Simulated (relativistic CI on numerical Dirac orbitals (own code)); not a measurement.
# Electric-dipole lines of Ac XXXII

Calculated at this level of theory: Dirac-Coulomb-Breit CI, orbitals from a KLI potential per configuration, model QED, unscaled Slater integrals (own radial code, finite nucleus).

CI space (outside the closed core [Ar] 3d10): 4s²4p⁶4d¹⁰4f¹², 4s²4p⁶4d¹⁰4f¹¹5s, 4s²4p⁶4d⁹4f¹³, 4s²4p⁶4d¹⁰4f¹⁰5s², 4s²4p⁶4d¹⁰4f¹¹5p, 4s²4p⁶4d⁸4f¹⁴, 4s²4p⁶4d¹⁰4f¹⁰5s5p, 4s²4p⁵4d¹⁰4f¹³, 4s²4p⁶4d⁹4f¹²5s, 4s²4p⁶4d¹⁰4f¹¹5f, 4s4p⁶4d¹⁰4f¹³, 4s²4p⁶4d¹⁰4f¹¹6s, 4s²4p⁴4d¹⁰4f¹⁴, 4s²4p⁶4d¹⁰4f¹¹6p, 4s²4p⁵4d⁹4f¹⁴, 4p⁶4d¹⁰4f¹⁴. Levels of other configurations are missing.

| λ vac (nm) | Lower | Upper | A (s⁻¹) | E lower (cm⁻¹) | E upper (cm⁻¹) |
| --- | --- | --- | --- | --- | --- |
| 9.5987 | 4s²4p⁶4d¹⁰4f¹¹5s ³H°6 [18] | 4s²4p⁶4d¹⁰4f¹¹5p ³H6 [190] | 1.32e+11 | 1240208 | 2282016 |
| 9.6042 | 4s²4p⁶4d¹⁰4f¹¹5s ⁵I°8 [14] | 4s²4p⁶4d¹⁰4f¹¹5p ⁵I8 [179] | 1.88e+11 | 1190987 | 2232203 |
| 9.6521 | 4s²4p⁶4d¹⁰4f¹¹5s ⁵I°7 [22] | 4s²4p⁶4d¹⁰4f¹¹5p ⁵I7 [196] | 1.82e+11 | 1264343 | 2300387 |
| 9.6585 | 4s²4p⁶4d¹⁰4f¹¹5s ³H°6 [18] | 4s²4p⁶4d¹⁰4f¹¹5p ³I7 [187] | 2.81e+11 | 1240208 | 2275571 |
| 9.6882 | 4s²4p⁶4d¹⁰4f¹¹5s ³P°2 [20] | 4s²4p⁶4d¹⁰4f¹¹5p ³D3 [191] | 2.70e+11 | 1254111 | 2286291 |
| 9.6904 | 4s²4p⁶4d¹⁰4f¹¹5s ³H°5 [19] | 4s²4p⁶4d¹⁰4f¹¹5p ³G4 [189] | 2.29e+11 | 1248807 | 2280757 |
| 9.6912 | 4s²4p⁶4d¹⁰4f¹¹5s ³G°4 [17] | 4s²4p⁶4d¹⁰4f¹¹5p ¹F3 [185] | 2.65e+11 | 1239046 | 2270913 |
| 9.7090 | 4s²4p⁶4d¹⁰4f¹¹5s ⁵I°6 [23] | 4s²4p⁶4d¹⁰4f¹¹5p ³H5 [195] | 2.35e+11 | 1269995 | 2299971 |
| 9.7108 | 4s²4p⁶4d¹⁰4f¹¹5s ⁵I°8 [14] | 4s²4p⁶4d¹⁰4f¹¹5p ⁵K9 [178] | 3.05e+11 | 1190987 | 2220774 |
| 9.7159 | 4s²4p⁶4d¹⁰4f¹¹5s ³G°5 [16] | 4s²4p⁶4d¹⁰4f¹¹5p ³H6 [183] | 2.27e+11 | 1230543 | 2259786 |
| 9.7289 | 4s²4p⁶4d¹⁰4f¹¹5s ⁵I°7 [22] | 4s²4p⁶4d¹⁰4f¹¹5p ⁵K8 [193] | 2.97e+11 | 1264343 | 2292207 |
| 9.7300 | 4s²4p⁶4d¹⁰4f¹¹5s ⁵I°6 [23] | 4s²4p⁶4d¹⁰4f¹¹5p ³I6 [194] | 1.90e+11 | 1269995 | 2297742 |
| 9.7410 | 4s²4p⁶4d¹⁰4f¹¹5s ³I°7 [15] | 4s²4p⁶4d¹⁰4f¹¹5p ³H6 [181] | 2.61e+11 | 1207313 | 2233906 |
| 9.7415 | 4s²4p⁶4d¹⁰4f¹¹5s ³G°5 [16] | 4s²4p⁶4d¹⁰4f¹¹5p ³G5 [182] | 1.41e+11 | 1230543 | 2257083 |
| 9.7450 | 4s²4p⁶4d¹⁰4f¹¹5s ³I°7 [15] | 4s²4p⁶4d¹⁰4f¹¹5p ³I7 [180] | 1.94e+11 | 1207313 | 2233475 |
| 9.7567 | 4s²4p⁶4d¹⁰4f¹¹5s ³H°5 [19] | 4s²4p⁶4d¹⁰4f¹¹5p ³G5 [186] | 1.61e+11 | 1248807 | 2273744 |
| 9.7571 | 4s²4p⁶4d¹⁰4f¹¹5s ³I°7 [15] | 4s²4p⁶4d¹⁰4f¹¹5p ⁵I8 [179] | 1.11e+11 | 1207313 | 2232203 |
| 9.7778 | 4s²4p⁶4d¹⁰4f¹¹5s ³D°3 [24] | 4s²4p⁶4d¹⁰4f¹¹5p ³F4 [197] | 2.42e+11 | 1287012 | 2309740 |
| 19.453 | 4s²4p⁶4d¹⁰4f¹¹5s ⁵I°8 [14] | 4s²4p⁶4d¹⁰4f¹¹5p ⁵H7 [96] | 2.50e+10 | 1190987 | 1705055 |
| 19.680 | 4s²4p⁶4d¹⁰4f¹¹5s ³I°7 [15] | 4s²4p⁶4d¹⁰4f¹¹5p ³K8 [97] | 2.20e+10 | 1207313 | 1715432 |

Terms are leading LS components. Brackets give the number of a level in order of energy, since labels repeat. The list gives strong lines, with weight on those to low levels, without lines whose two gauges differ by over a factor of 2.5, among the lowest 200 of 2771 levels, so that lines to higher ones, which can be the strongest, are missing. Levels whose partners in the same complex of configurations lie outside the list can be far off, and so can their lines. Rates are taken at the computed energies, electric ones in the length gauge.

At this charge energies of transitions that change n are usually good to better than 1 %, and those within a shell (Δn = 0) to a few per cent. Terms inside the open d or f shell come out 10 to 20 % too wide with unscaled integrals.

(1) From the table, what is the radiative lifetime of 4s²4p⁶4d¹⁰4f¹¹5p ⁵I8?

Results:

(1) The listed rates from this level add up to about 2.99e+11 s⁻¹, 100 % of its decay; with all channels τ = 3.33e-12 s.

LS names give the leading component of a level, which can be under half, so a name can repeat, a term be missing and a line seem to break the LS rules.

Time and hardware: the calculation behind this needed 2.8 s (wall time) on one thread (processor not recorded).
